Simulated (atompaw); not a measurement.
PBE PAW (atompaw) dataset for arsenic, scalar-relativistic all-electron reference.

```
Element                 : As (Z = 33)
Generator               : atompaw 4.2.0.5
Type                    : PAW
Functional              : PBE
Relativity              : scalar-relativistic
Frozen core             : [Ne]
Valence charge          : 23
Reference configuration : 3s2 3p6 3d10 4s1.5 4p3.5
Partial waves           : 3s (bound): rc 0.95 bohr; 4s (bound): rc 1.15 bohr; 3p (bound): rc 0.80 bohr; 4p (bound): rc 1.15 bohr; 3d (bound): rc 1.15 bohr; 3d channel at -1.55 Ry: rc 0.55 bohr; 4f channel at 0.45 Ry: rc 1.10 bohr; 4f channel at 1.55 Ry: rc 1.15 bohr
Local potential         : bessel scheme, radius 1.05 bohr
Core correction         : smooth core density matched at 0.70 bohr
Augmentation charge     : sinc compensation charge, radius 1.00 bohr; PAW radius 1.15 bohr; waves and projectors: custom polynom2 7 10 vanderbiltortho
```

(1) Is a potential produced?

Results:

(1) No. atompaw 4.2.0.5 stopped with "atompaw: The overlap operator has at least one negative eigenvalue!": the overlap operator built from these waves and projectors is not positive definite.

The atompaw run behind this lasted 5.6 s of wall time on one thread (processor not recorded).
